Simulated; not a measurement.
All-electron atom: Fr XII in [Xe] 4f14 5d8. All-electron calculation, Dirac Kohn-Sham, PBE, spin-unpolarised, spherical densities, finite nucleus; open shells are shared between the two j in proportion to 2j + 1; Fermi nuclear charge, rms radius 5.6951 fm. Program: a radial shooting solver on a logarithmic mesh with Libxc functionals.

Normalised radial functions P(r) = r R(r) (large component), r in bohr:

```
   r/bohr * 5s1/2, o 5d3/2, + 6s1/2 (the largest magnitude, 1.37, reaches the edge; | marks zero, & curves that meet)
 0.002797                             o + *
 0.003731                             o  + *
 0.004976                             o  + *
 0.006584                             o  + *
 0.008781                             o +  *
  0.01171                             o +*
  0.01562                             +&
  0.02083                           *+|o
  0.02757                       *  +  | o
  0.03677                     *   +   |  o
  0.04904                      *  +   |    o
  0.06541                           *+|       o
  0.08724                             |  +  *  o
   0.1154                             |     + o  *
    0.154                             | o+   *
   0.2053                      &  +   |
   0.2739             *  o    +       |
   0.3653                   o *    +  |
   0.4872                             |  o    +    *
   0.6446                             |          +     o         *
   0.8597                             +                       &
    1.147             +               |           *      o
    1.529         +                   |  *     o
     2.04                 +           *  o
    2.699                          +  &
      3.6                             &
    4.801                             &
```

5s1/2: eigenvalue -384.92 eV, 4 radial nodes at r = 0.0170, 0.0693, 0.179, 0.410 bohr, <r> = 0.742 bohr, 90 % of the charge inside 1.05 bohr. 5d3/2: eigenvalue -218.58 eV, 2 radial nodes at r = 0.166, 0.461 bohr, <r> = 0.952 bohr, 90 % of the charge inside 1.37 bohr. 6s1/2 (empty): eigenvalue -165.16 eV, 5 radial nodes at r = 0.0170, 0.0691, 0.177, 0.393, 0.859 bohr, <r> = 1.47 bohr, 90 % of the charge inside 2.04 bohr.

Time and hardware: the calculation behind this needed 0.15 s (wall time) on one thread (processor not recorded).
